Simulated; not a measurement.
The numbers below are computed, except where a source is named.
Neutral platinum, 78 electrons, occupied as [Xe] 4f14 5d9 6s1.

Level of theory: non-relativistic Kohn-Sham, BLYP, spin-polarised, spherical densities, point nucleus; open shells are filled with parallel spins first (spin-orbit coupling, left out, can overturn this in heavy ions); relativity is left out, which matters for an element this heavy (a radial shooting solver on a logarithmic mesh with Libxc functionals).

Energy parts (eV):
part                       energy
total                  -471726.72
kinetic                 471627.39
electron-nucleus      -1123572.95
Hartree                 189349.64
exchange-correlation     -9130.80

Orbitals (lengths in bohr, moments of r in powers of bohr; <r^-3> diverges for s and p1/2):
1s up: occ. 1; eigenvalue (eV) -71162.83; <1/r> 77.45; <r> 0.01941; <r^4> 6.388e-07
1s down: occ. 1; eigenvalue (eV) -71162.82; <1/r> 77.45; <r> 0.01941; <r^4> 6.388e-07
2s up: occ. 1; eigenvalue (eV) -11840.60; <1/r> 18.22; <r> 0.08181; <r^4> 0.0001031
2s down: occ. 1; eigenvalue (eV) -11840.53; <1/r> 18.22; <r> 0.08181; <r^4> 0.0001031
2p up: occ. 3; eigenvalue (eV) -11377.60; <1/r> 18.25; <r^-3> 16760; <r> 0.06914; <r^4> 0.00006462
2p down: occ. 3; eigenvalue (eV) -11377.54; <1/r> 18.25; <r^-3> 16760; <r> 0.06914; <r^4> 0.00006462
3s up: occ. 1; eigenvalue (eV) -2757.239; <1/r> 7.047; <r> 0.2067; <r^4> 0.003525
3s down: occ. 1; eigenvalue (eV) -2757.206; <1/r> 7.047; <r> 0.2067; <r^4> 0.003525
3p up: occ. 3; eigenvalue (eV) -2539.584; <1/r> 7.001; <r^-3> 3635; <r> 0.1970; <r^4> 0.003122
3p down: occ. 3; eigenvalue (eV) -2539.550; <1/r> 7.001; <r^-3> 3635; <r> 0.1970; <r^4> 0.003122
3d up: occ. 5; eigenvalue (eV) -2133.375; <1/r> 6.931; <r^-3> 646.5; <r> 0.1722; <r^4> 0.002087
3d down: occ. 5; eigenvalue (eV) -2133.323; <1/r> 6.931; <r^-3> 646.5; <r> 0.1722; <r^4> 0.002087
4s up: occ. 1; eigenvalue (eV) -575.1269; <1/r> 3.071; <r> 0.4565; <r^4> 0.07935
4s down: occ. 1; eigenvalue (eV) -575.0608; <1/r> 3.071; <r> 0.4565; <r^4> 0.07933
4p up: occ. 3; eigenvalue (eV) -481.8268; <1/r> 2.983; <r^-3> 850.9; <r> 0.4612; <r^4> 0.08602
4p down: occ. 3; eigenvalue (eV) -481.7565; <1/r> 2.983; <r^-3> 850.8; <r> 0.4611; <r^4> 0.08599
4d up: occ. 5; eigenvalue (eV) -310.5397; <1/r> 2.797; <r^-3> 133.1; <r> 0.4707; <r^4> 0.1037
4d down: occ. 5; eigenvalue (eV) -310.4565; <1/r> 2.797; <r^-3> 133.1; <r> 0.4707; <r^4> 0.1036
4f up: occ. 7; eigenvalue (eV) -82.0840; <1/r> 2.436; <r^-3> 28.27; <r> 0.5036; <r^4> 0.1942
4f down: occ. 7; eigenvalue (eV) -81.9729; <1/r> 2.437; <r^-3> 28.29; <r> 0.5032; <r^4> 0.1932
5s up: occ. 1; eigenvalue (eV) -80.1542; <1/r> 1.259; <r> 1.053; <r^4> 2.275
5s down: occ. 1; eigenvalue (eV) -79.6147; <1/r> 1.260; <r> 1.052; <r^4> 2.265
5p up: occ. 3; eigenvalue (eV) -51.1369; <1/r> 1.142; <r^-3> 138.4; <r> 1.151; <r^4> 3.460
5p down: occ. 3; eigenvalue (eV) -50.5480; <1/r> 1.144; <r^-3> 139.0; <r> 1.150; <r^4> 3.439
5d up: occ. 5; eigenvalue (eV) -7.3711; <1/r> 0.8028; <r^-3> 11.25; <r> 1.659; <r^4> 23.20
5d down: occ. 4; eigenvalue (eV) -6.6641; <1/r> 0.8045; <r^-3> 11.33; <r> 1.658; <r^4> 23.71
6s up: occ. 1; eigenvalue (eV) -4.3820; <1/r> 0.3725; <r> 3.375; <r^4> 293.2
6s down: occ. 0; eigenvalue (eV) -3.7631; <1/r> 0.3630; <r> 3.478; <r^4> 344.7
6p up: occ. 0; eigenvalue (eV) -1.0106; <1/r> 0.2480; <r^-3> 4.299; <r> 5.150; <r^4> 2101

The highest occupied level is 6s up at -4.382 eV. The spin density at the nucleus is 11.78 e/bohr^3 (1s 0.02, 2s -0.05, 3s -0.04, 4s 0.07, 5s -0.58, 6s 12.37). The electron density at the nucleus is 3.404e+05 e/bohr^3. The density falls to 0.001 e/bohr^3 at r = 4.45 bohr. Spin moment in Bohr magnetons: 2. For comparison, the ionisation energy in NIST's Atomic Spectra Database is 8.959 eV (measured). In exact Kohn-Sham theory the highest level is minus the ionisation energy, but local and semilocal functionals leave it too shallow, through self-interaction and a potential that decays too fast; potentials with the right tail come closer. Virial ratio -V/T = 2.00021. Summed over all electrons, <r^2> = 64.18 bohr^2, which gives a Langevin (diamagnetic) susceptibility term of -50.8 x 10^-6 cm^3/mol.

Cost: the run behind this took 0.27 s on one thread (processor not recorded).
